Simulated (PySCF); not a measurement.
Electron correlation in Po(2+) (polonium, charge +2)

[Xe] 4f14 5d10 6s2 6p2, high-spin 3P determinant. Calculation: PySCF 2.14, in def2-TZVP with the def2 core potential (60 electrons); scalar relativity through the core potential. Frozen: 5s2 5p6 5d10; 4 electrons correlated.

MP2 pair energies summed by pair of shells (mhartree):

```json
{"pair": "6s-6p", "energy": "-24.08", "share (%)": "61.8"}
{"pair": "6s-6s", "energy": "-11.02", "share (%)": "28.3"}
{"pair": "6p-6p", "energy": "-3.86", "share (%)": "9.9"}
```

Total MP2 correlation energy: -38.96 mhartree.

Same-spin part -6.92 and opposite-spin part -32.04 mhartree; SCS-MP2 scales them by 1/3 and 6/5 to -40.75 mhartree.

```
  level  correlation energy (mhartree)
   CCSD                         -48.87
    (T)                          -0.80
CCSD(T)                         -49.67
```

Diagnostics: T1 = 0.0048, D1 = 0.0123, largest double amplitude 0.070.

Spin-orbit coupling is strong in this species (close to jj coupling), so the high-spin LS determinant is a model state, not a physical level.

Cost of the coupled-cluster step: 1.3 s of wall time on 1 thread of Neoverse-N1 (shared host), for 4 correlated electrons.

Spin-orbit coupling is strong in this species, so the high-spin LS determinant is a model state.
